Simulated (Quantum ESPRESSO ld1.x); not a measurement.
Values are calculated unless marked as measured or tabulated.
Lr72+, configuration [Ar] 3d10 4s2 4p1.

Code: ld1.x of Quantum ESPRESSO 7.5. Model: scalar-relativistic Kohn-Sham, LDA (Slater exchange, Perdew-Wang correlation), spin-polarised, spherical densities, point nucleus; open shells are filled with parallel spins first.

Energy parts (eV):
part                      energy
total                  -887315.6
kinetic                1142238.6
electron-nucleus      -2145559.9
Hartree                 125959.6
exchange-correlation     -9953.8

Orbitals (lengths in bohr, moments of r in powers of bohr; <r^-3> diverges for s and p1/2):
| orbital | occ. | eigenvalue (eV) | <r^-3> | <r^4> | <1/r> |
|---|---|---|---|---|---|
| 1s up | 1 | -159212 | - | 1.033e-07 | 154.7 |
| 1s down | 1 | -159210 | - | 1.033e-07 | 154.7 |
| 2s up | 1 | -35071.5 | - | 0.00001320 | 36.51 |
| 2s down | 1 | -35070.2 | - | 0.00001320 | 36.51 |
| 2p up | 3 | -28717.1 | 78610 | 0.00001384 | 28.04 |
| 2p down | 3 | -28715.4 | 78600 | 0.00001384 | 28.04 |
| 3s up | 1 | -12530.0 | - | 0.0004348 | 13.48 |
| 3s down | 1 | -12528.2 | - | 0.0004346 | 13.48 |
| 3p up | 3 | -10784.3 | 20920 | 0.0005588 | 11.17 |
| 3p down | 3 | -10782.2 | 20920 | 0.0005582 | 11.17 |
| 3d up | 5 | -9609.09 | 2076 | 0.0004208 | 10.20 |
| 3d down | 5 | -9607.24 | 2077 | 0.0004203 | 10.20 |
| 4s up | 1 | -6202.43 | - | 0.005886 | 6.578 |
| 4s down | 1 | -6193.73 | - | 0.005881 | 6.583 |
| 4p up | 1 | -5547.14 | 7711 | 0.007656 | 5.720 |
| 4p down | 0 | -5538.08 | 7718 | 0.007655 | 5.722 |

The highest occupied level is 4p up at -5547.1 eV. For comparison, the ionisation energy in NIST's Atomic Spectra Database is 6030 eV (theoretical). In exact Kohn-Sham theory the highest level is minus the ionisation energy, but local and semilocal functionals leave it too shallow, through self-interaction and a potential that decays too fast; potentials with the right tail come closer. The density falls to 0.001 e/bohr^3 at r = 0.64 bohr. Summed over all electrons, <r^2> = 0.5317 bohr^2, which gives a Langevin (diamagnetic) susceptibility term of -0.421 x 10^-6 cm^3/mol.

Beside tabulated values, note that scalar-relativistic runs lack spin-orbit coupling.

Timing: the run behind this took 1.9 s of wall time on one thread (processor not recorded).
